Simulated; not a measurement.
Relaxation of MoN(NMe2)3 (C₆H₁₈MoN₄) with RKS PBE-D4/def2-SVP.

```sh
$ dft run in.yaml --threads 2 --pin off --events-out ev --progress --plain --max-ram 32768MiB --backend cuda --devices 0, --max-vram 18GiB
```

```yaml
crystal:
  periodic: [false, false, false]
  atoms:
    - {symbol: Mo, position_ang: [0.040020, 0.072310, 0.449650]}
    - {symbol: N, position_ang: [-0.022210, -0.073940, 2.158740]}
    - {symbol: N, position_ang: [1.898580, -0.101440, 0.062280]}
    - {symbol: C, position_ang: [2.410040, 0.119880, -1.275740]}
    - {symbol: C, position_ang: [2.997250, -0.321040, 0.981570]}
    - {symbol: H, position_ang: [3.047000, 1.019190, -1.318760]}
    - {symbol: H, position_ang: [1.584550, 0.239960, -1.984850]}
    - {symbol: H, position_ang: [3.022780, -0.732420, -1.606750]}
    - {symbol: H, position_ang: [2.583020, -0.448160, 1.982040]}
    - {symbol: H, position_ang: [3.565370, -1.221090, 0.705290]}
    - {symbol: H, position_ang: [3.691630, 0.534470, 0.976890]}
    - {symbol: N, position_ang: [-1.029530, 1.617450, 0.093150]}
    - {symbol: C, position_ang: [-1.168630, 2.134240, -1.253270]}
    - {symbol: C, position_ang: [-1.681320, 2.502850, 1.035960]}
    - {symbol: H, position_ang: [-2.229830, 2.273660, -1.508640]}
    - {symbol: H, position_ang: [-0.737710, 1.434510, -1.976350]}
    - {symbol: H, position_ang: [-0.671380, 3.112540, -1.364440]}
    - {symbol: H, position_ang: [-1.537900, 2.096730, 2.037680]}
    - {symbol: H, position_ang: [-1.252460, 3.517030, 0.985590]}
    - {symbol: H, position_ang: [-2.757680, 2.579280, 0.823890]}
    - {symbol: N, position_ang: [-0.956420, -1.496440, -0.259390]}
    - {symbol: C, position_ang: [-2.304190, -1.661860, 0.238090]}
    - {symbol: C, position_ang: [-0.265080, -2.766430, -0.271240]}
    - {symbol: H, position_ang: [-2.875770, -2.350680, -0.402960]}
    - {symbol: H, position_ang: [-2.810120, -0.688640, 0.249400]}
    - {symbol: H, position_ang: [-2.297090, -2.069380, 1.266690]}
    - {symbol: H, position_ang: [0.750580, -2.635680, -0.664010]}
    - {symbol: H, position_ang: [-0.201370, -3.194620, 0.749210]}
    - {symbol: H, position_ang: [-0.792120, -3.492280, -0.909750]}
basis:
  gaussian: {orbitals: def2-SVP}
hamiltonian: {xc: pbe, dispersion: d4}
scf: {lower_state_search: "off"}
output: {orbitals: {seedname: orbitals}}
relax: {f_tol: 0.03, max_steps: 70}
```

Run time 86 s (2 threads of AMD EPYC 7R13 on a shared host and a share (18 GiB) of an NVIDIA H100 80GB HBM3), peak host memory 0.92 GiB.

Positions (Å) and forces (eV/Å) at steps 1, 2, 3, 4, 5, 6, 7, 8, 9 of 21:

```xyz
29
step=1 energy=-14309.4240 eV
Mo    0.040    0.072    0.450   -0.731   -1.137    3.220
N    -0.022   -0.074    2.159    0.039    0.271   -2.321
N     1.899   -0.101    0.062    1.382   -0.094   -0.402
C     2.410    0.120   -1.276   -0.287    0.097    0.113
C     2.997   -0.321    0.982   -0.436    0.143    0.142
H     3.047    1.019   -1.319    0.217    0.329   -0.078
H     1.585    0.240   -1.985   -0.309    0.082   -0.455
H     3.023   -0.732   -1.607    0.209   -0.365   -0.171
H     2.583   -0.448    1.982   -0.012   -0.084    0.542
H     3.565   -1.221    0.705    0.254   -0.384   -0.125
H     3.692    0.534    0.977    0.320    0.300    0.022
N    -1.030    1.617    0.093   -0.661    1.127   -0.280
C    -1.169    2.134   -1.253    0.244   -0.220    0.130
C    -1.681    2.503    1.036    0.353   -0.318    0.107
H    -2.230    2.274   -1.509   -0.446    0.016   -0.146
H    -0.738    1.435   -1.976    0.180   -0.255   -0.459
H    -0.671    3.113   -1.364    0.183    0.347   -0.105
H    -1.538    2.097    2.038   -0.039   -0.034    0.552
H    -1.252    3.517    0.986    0.107    0.423    0.019
H    -2.758    2.579    0.824   -0.475    0.045   -0.094
N    -0.956   -1.496   -0.259   -0.016   -0.075   -0.305
C    -2.304   -1.662    0.238    0.294    0.315   -0.004
C    -0.265   -2.766   -0.271    0.098    0.327    0.039
H    -2.876   -2.351   -0.403   -0.282   -0.276   -0.273
H    -2.810   -0.689    0.249   -0.328    0.255    0.048
H    -2.297   -2.069    1.267   -0.143   -0.130    0.403
H     0.751   -2.636   -0.664    0.387   -0.105   -0.117
H    -0.201   -3.195    0.749    0.101   -0.266    0.273
H    -0.792   -3.492   -0.910   -0.205   -0.337   -0.277
29
step=2 energy=-14309.6885 eV
Mo    0.019    0.041    0.520   -0.051   -0.044    0.792
N    -0.051   -0.057    2.193   -0.013    0.014   -0.710
N     1.920   -0.088    0.084    0.195   -0.009   -0.090
C     2.371    0.137   -1.285   -0.079   -0.015    0.200
C     3.031   -0.285    1.003   -0.218    0.088   -0.079
H     3.014    1.041   -1.361    0.048    0.096   -0.025
H     1.519    0.259   -1.980   -0.099    0.018   -0.065
H     2.973   -0.725   -1.645    0.055   -0.109   -0.065
H     2.650   -0.413    2.029   -0.005   -0.012    0.110
H     3.611   -1.189    0.720    0.101   -0.125   -0.021
H     3.730    0.579    0.979    0.104    0.096    0.017
N    -1.019    1.652    0.119   -0.072    0.149   -0.077
C    -1.132    2.115   -1.259    0.037   -0.071    0.208
C    -1.665    2.555    1.060    0.180   -0.159   -0.095
H    -2.199    2.237   -1.543   -0.131   -0.001   -0.063
H    -0.685    1.391   -1.967    0.056   -0.079   -0.070
H    -0.637    3.100   -1.407    0.060    0.085   -0.035
H    -1.539    2.177    2.087    0.001   -0.011    0.108
H    -1.237    3.579    0.995    0.036    0.140    0.011
H    -2.749    2.636    0.837   -0.164    0.029   -0.013
N    -0.961   -1.536   -0.230   -0.007   -0.052   -0.080
C    -2.332   -1.690    0.230    0.202    0.006    0.077
C    -0.267   -2.813   -0.294   -0.078    0.135    0.080
H    -2.898   -2.370   -0.443   -0.087   -0.073   -0.083
H    -2.850   -0.714    0.240   -0.075    0.094   -0.010
H    -2.378   -2.113    1.263   -0.077   -0.045    0.078
H     0.762   -2.685   -0.676    0.106    0.006   -0.036
H    -0.205   -3.308    0.707    0.025   -0.073    0.016
H    -0.797   -3.514   -0.976   -0.051   -0.078   -0.079
29
step=3 energy=-14309.7114 eV
Mo    0.011    0.028    0.554   -0.041   -0.113   -0.165
N    -0.088   -0.087    2.208    0.019    0.078    0.132
N     1.917   -0.082    0.110    0.079    0.024    0.035
C     2.335    0.133   -1.271   -0.014   -0.005    0.087
C     3.042   -0.236    1.023   -0.061    0.000   -0.078
H     2.969    1.046   -1.376   -0.019   -0.023   -0.002
H     1.459    0.245   -1.946    0.019   -0.008    0.022
H     2.932   -0.732   -1.646   -0.017    0.013    0.001
H     2.678   -0.353    2.061    0.002    0.007   -0.026
H     3.642   -1.139    0.754    0.005    0.022    0.015
H     3.730    0.641    0.976   -0.017   -0.011    0.003
N    -1.005    1.655    0.133   -0.010    0.080   -0.002
C    -1.111    2.080   -1.257    0.010   -0.014    0.087
C    -1.626    2.589    1.062    0.027   -0.060   -0.074
H    -2.180    2.196   -1.557    0.020   -0.009   -0.001
H    -0.660    1.332   -1.944   -0.017    0.017    0.024
H    -0.607    3.061   -1.435   -0.011   -0.028    0.000
H    -1.499    2.233    2.101    0.003    0.006   -0.028
H    -1.186    3.611    0.973   -0.001   -0.017    0.001
H    -2.718    2.683    0.850    0.013    0.014    0.013
N    -0.969   -1.548   -0.216   -0.017   -0.094   -0.007
C    -2.342   -1.713    0.238    0.059   -0.012    0.021
C    -0.276   -2.823   -0.335   -0.060    0.047    0.010
H    -2.912   -2.368   -0.465    0.008    0.018    0.018
H    -2.863   -0.733    0.272    0.008   -0.014    0.000
H    -2.411   -2.171    1.259    0.009    0.011   -0.043
H     0.758   -2.679   -0.709   -0.011    0.001    0.005
H    -0.213   -3.377    0.640   -0.006    0.039   -0.074
H    -0.805   -3.494   -1.057    0.022    0.031    0.024
29
step=4 energy=-14309.7196 eV
Mo    0.001    0.015    0.567    0.077    0.087   -0.212
N    -0.093   -0.056    2.222   -0.040   -0.033    0.160
N     1.911   -0.082    0.130    0.028    0.011    0.037
C     2.318    0.124   -1.254   -0.006   -0.019    0.027
C     3.039   -0.208    1.041   -0.023    0.000   -0.042
H     2.944    1.041   -1.373   -0.024   -0.033    0.005
H     1.435    0.223   -1.923    0.031   -0.006    0.020
H     2.917   -0.741   -1.627   -0.016    0.028    0.008
H     2.680   -0.321    2.081    0.003    0.009   -0.031
H     3.657   -1.103    0.780   -0.024    0.045    0.011
H     3.713    0.681    0.985   -0.033   -0.028    0.001
N    -0.996    1.652    0.135    0.010    0.031   -0.004
C    -1.103    2.059   -1.259   -0.009   -0.017    0.027
C    -1.599    2.604    1.055    0.005   -0.018   -0.036
H    -2.172    2.178   -1.559    0.035   -0.001    0.007
H    -0.659    1.297   -1.936   -0.022    0.029    0.024
H    -0.591    3.034   -1.453   -0.018   -0.037    0.008
H    -1.471    2.258    2.098    0.004    0.008   -0.036
H    -1.144    3.620    0.954   -0.009   -0.040   -0.002
H    -2.692    2.714    0.850    0.046    0.002    0.005
N    -0.982   -1.554   -0.214   -0.002   -0.101    0.088
C    -2.346   -1.733    0.258   -0.009   -0.020    0.004
C    -0.286   -2.821   -0.383   -0.050    0.024   -0.016
H    -2.926   -2.372   -0.454    0.016    0.029    0.034
H    -2.869   -0.756    0.324    0.025   -0.041    0.002
H    -2.401   -2.218    1.268    0.015    0.016   -0.057
H     0.745   -2.660   -0.763   -0.030   -0.001    0.009
H    -0.210   -3.407    0.571   -0.008    0.041   -0.070
H    -0.819   -3.470   -1.122    0.026    0.037    0.031
29
step=5 energy=-14309.7345 eV
Mo   -0.015    0.000    0.590    0.069    0.099   -0.017
N    -0.128   -0.024    2.248   -0.052   -0.063   -0.026
N     1.900   -0.080    0.176   -0.016   -0.011    0.044
C     2.296    0.089   -1.213    0.015    0.004   -0.056
C     3.029   -0.141    1.089    0.047   -0.011   -0.010
H     2.903    1.015   -1.367   -0.023   -0.045    0.008
H     1.409    0.151   -1.881    0.038   -0.002    0.022
H     2.909   -0.776   -1.567   -0.007    0.030    0.019
H     2.672   -0.237    2.131   -0.002    0.007   -0.024
H     3.684   -1.018    0.858   -0.062    0.077    0.004
H     3.670    0.773    1.012   -0.051   -0.057   -0.002
N    -0.974    1.652    0.132    0.029   -0.018   -0.001
C    -1.099    2.018   -1.269    0.003    0.003   -0.062
C    -1.534    2.643    1.035   -0.023    0.041    0.001
H    -2.170    2.149   -1.557    0.029    0.010    0.013
H    -0.684    1.225   -1.930   -0.024    0.043    0.034
H    -0.569    2.974   -1.504   -0.032   -0.051    0.014
H    -1.399    2.319    2.084    0.006    0.007   -0.033
H    -1.049    3.643    0.904   -0.026   -0.070    0.000
H    -2.628    2.785    0.848    0.076   -0.013   -0.010
N    -1.011   -1.561   -0.193    0.125   -0.222    0.119
C    -2.352   -1.786    0.322   -0.092   -0.010    0.034
C    -0.309   -2.805   -0.506   -0.123    0.067    0.048
H    -2.959   -2.373   -0.415    0.038    0.055    0.089
H    -2.879   -0.816    0.481    0.107   -0.174   -0.017
H    -2.364   -2.348    1.296    0.017    0.074   -0.148
H     0.707   -2.600   -0.908   -0.070    0.008    0.041
H    -0.193   -3.478    0.390   -0.027    0.140   -0.171
H    -0.861   -3.393   -1.285    0.032    0.082    0.089
29
step=6 energy=-14309.7477 eV
Mo   -0.027   -0.006    0.611    0.029    0.084    0.075
N    -0.162    0.002    2.269   -0.044   -0.051   -0.125
N     1.890   -0.084    0.214   -0.004   -0.006    0.039
C     2.289    0.059   -1.178    0.023    0.012   -0.064
C     3.015   -0.099    1.134    0.069   -0.013   -0.024
H     2.881    0.990   -1.353   -0.026   -0.051    0.012
H     1.403    0.092   -1.851    0.043    0.002    0.035
H     2.915   -0.804   -1.510   -0.004    0.028    0.019
H     2.655   -0.183    2.175   -0.006    0.004   -0.019
H     3.694   -0.963    0.923   -0.072    0.085    0.004
H     3.632    0.831    1.042   -0.055   -0.072    0.000
N    -0.955    1.656    0.120    0.043   -0.016   -0.008
C    -1.094    1.988   -1.288    0.016    0.012   -0.070
C    -1.488    2.675    1.007   -0.019    0.054   -0.009
H    -2.167    2.133   -1.562    0.021    0.012    0.008
H    -0.705    1.172   -1.936   -0.024    0.058    0.051
H    -0.551    2.929   -1.555   -0.041   -0.068    0.021
H    -1.352    2.369    2.062    0.008    0.007   -0.034
H    -0.983    3.662    0.852   -0.037   -0.081    0.005
H    -2.580    2.837    0.826    0.073   -0.015   -0.014
N    -1.034   -1.562   -0.160    0.222   -0.427    0.066
C    -2.348   -1.843    0.402   -0.125   -0.001    0.110
C    -0.334   -2.770   -0.621   -0.222    0.101    0.171
H    -2.984   -2.377   -0.353    0.063    0.068    0.150
H    -2.878   -0.890    0.662    0.196   -0.317   -0.075
H    -2.307   -2.481    1.333   -0.001    0.168   -0.276
H     0.661   -2.517   -1.051   -0.115    0.007    0.086
H    -0.168   -3.521    0.212   -0.071    0.298   -0.313
H    -0.916   -3.295   -1.426    0.059    0.118    0.178
29
step=7 energy=-14309.7736 eV
Mo   -0.034    0.001    0.622   -0.010   -0.011    0.054
N    -0.183    0.025    2.278   -0.040   -0.008   -0.096
N     1.885   -0.087    0.234    0.019    0.008    0.024
C     2.296    0.046   -1.155    0.017    0.006   -0.031
C     3.004   -0.095    1.162    0.044   -0.010   -0.028
H     2.888    0.977   -1.332   -0.022   -0.040    0.012
H     1.416    0.072   -1.836    0.036    0.006    0.027
H     2.928   -0.818   -1.474   -0.004    0.019    0.012
H     2.637   -0.176    2.201   -0.002    0.003   -0.015
H     3.686   -0.958    0.958   -0.053    0.063    0.006
H     3.618    0.836    1.069   -0.040   -0.057    0.004
N    -0.944    1.664    0.103    0.042    0.021   -0.020
C    -1.089    1.979   -1.309    0.012    0.003   -0.033
C    -1.475    2.696    0.977   -0.007    0.030   -0.021
H    -2.163    2.130   -1.578    0.014    0.007    0.001
H    -0.711    1.151   -1.948   -0.018    0.050    0.039
H    -0.541    2.911   -1.592   -0.034   -0.058    0.019
H    -1.342    2.403    2.035    0.006    0.010   -0.031
H    -0.965    3.678    0.811   -0.029   -0.061    0.006
H    -2.565    2.860    0.790    0.051   -0.008   -0.008
N    -1.045   -1.562   -0.120    0.208   -0.437    0.019
C    -2.333   -1.893    0.474   -0.085    0.019    0.147
C    -0.358   -2.728   -0.692   -0.230    0.123    0.192
H    -2.995   -2.386   -0.287    0.068    0.053    0.143
H    -2.861   -0.966    0.816    0.192   -0.316   -0.103
H    -2.248   -2.588    1.361   -0.014    0.187   -0.277
H     0.615   -2.437   -1.149   -0.112   -0.012    0.086
H    -0.147   -3.528    0.083   -0.088    0.316   -0.301
H    -0.973   -3.206   -1.502    0.079    0.093    0.174
29
step=8 energy=-14309.8150 eV
Mo   -0.044    0.007    0.634   -0.030    0.002    0.022
N    -0.216    0.062    2.284   -0.021    0.000   -0.036
N     1.879   -0.087    0.256    0.042    0.002    0.005
C     2.306    0.040   -1.130    0.001   -0.011    0.015
C     2.992   -0.098    1.190   -0.006   -0.001   -0.021
H     2.902    0.968   -1.301   -0.009   -0.011    0.008
H     1.435    0.069   -1.821    0.016    0.007    0.007
H     2.939   -0.825   -1.439   -0.001    0.004    0.002
H     2.618   -0.180    2.227    0.003    0.002   -0.001
H     3.672   -0.960    0.988   -0.014    0.016    0.008
H     3.606    0.830    1.102   -0.012   -0.016    0.009
N    -0.922    1.677    0.080    0.021    0.017   -0.041
C    -1.083    1.971   -1.335    0.005   -0.003    0.013
C    -1.459    2.717    0.940    0.004   -0.001   -0.016
H    -2.158    2.123   -1.595    0.004    0.000   -0.007
H    -0.712    1.135   -1.966   -0.004    0.023    0.009
H    -0.535    2.898   -1.635   -0.014   -0.026    0.005
H    -1.328    2.437    2.001    0.003    0.011   -0.021
H    -0.952    3.697    0.764   -0.007   -0.019   -0.004
H    -2.548    2.875    0.747    0.014    0.001   -0.003
N    -1.052   -1.570   -0.065    0.156   -0.371   -0.052
C    -2.311   -1.957    0.555   -0.032    0.012    0.153
C    -0.392   -2.677   -0.763   -0.200    0.124    0.192
H    -2.996   -2.409   -0.207    0.046    0.027    0.095
H    -2.832   -1.064    0.977    0.146   -0.238   -0.087
H    -2.181   -2.705    1.387   -0.018    0.153   -0.213
H     0.555   -2.345   -1.243   -0.086   -0.009    0.062
H    -0.138   -3.526   -0.061   -0.079    0.248   -0.226
H    -1.046   -3.100   -1.570    0.071    0.060    0.124
29
step=9 energy=-14309.8570 eV
Mo   -0.051    0.014    0.647   -0.041   -0.042    0.044
N    -0.242    0.098    2.293   -0.007    0.006   -0.042
N     1.876   -0.092    0.278    0.024    0.028   -0.002
C     2.313    0.034   -1.104    0.004   -0.018    0.027
C     2.983   -0.103    1.218   -0.028   -0.005   -0.006
H     2.915    0.959   -1.268    0.005    0.004    0.004
H     1.449    0.071   -1.802    0.001    0.002   -0.003
H     2.946   -0.834   -1.410    0.003   -0.005   -0.002
H     2.605   -0.183    2.253    0.000   -0.001    0.008
H     3.664   -0.964    1.020    0.010   -0.012    0.007
H     3.598    0.825    1.133    0.006    0.010    0.007
N    -0.907    1.685    0.054    0.025    0.012   -0.033
C    -1.076    1.961   -1.362   -0.009   -0.003    0.023
C    -1.446    2.735    0.901    0.001   -0.004   -0.002
H    -2.153    2.107   -1.619    0.000   -0.004   -0.010
H    -0.703    1.123   -1.986    0.006   -0.003   -0.010
H    -0.535    2.887   -1.674    0.000   -0.002   -0.006
H    -1.312    2.470    1.966   -0.001    0.011   -0.014
H    -0.942    3.713    0.712    0.005    0.006   -0.013
H    -2.535    2.887    0.708   -0.006    0.006   -0.005
N    -1.054   -1.581   -0.006    0.124   -0.250   -0.109
C    -2.284   -2.021    0.632   -0.019   -0.012    0.157
C    -0.432   -2.621   -0.827   -0.145    0.066    0.190
H    -2.995   -2.425   -0.132    0.028    0.013    0.073
H    -2.793   -1.167    1.136    0.121   -0.192   -0.072
H    -2.115   -2.827    1.399   -0.022    0.133   -0.168
H     0.493   -2.251   -1.319   -0.063    0.003    0.037
H    -0.145   -3.517   -0.207   -0.074    0.200   -0.173
H    -1.122   -2.983   -1.632    0.051    0.053    0.093
```

In the def2 sets Mo takes a core potential; there is no spin–orbit coupling. The restricted singlet is unstable towards broken spin symmetry in Hartree–Fock (as tested in another run); at PBE-D4/def2-SVP this wasn't settled.
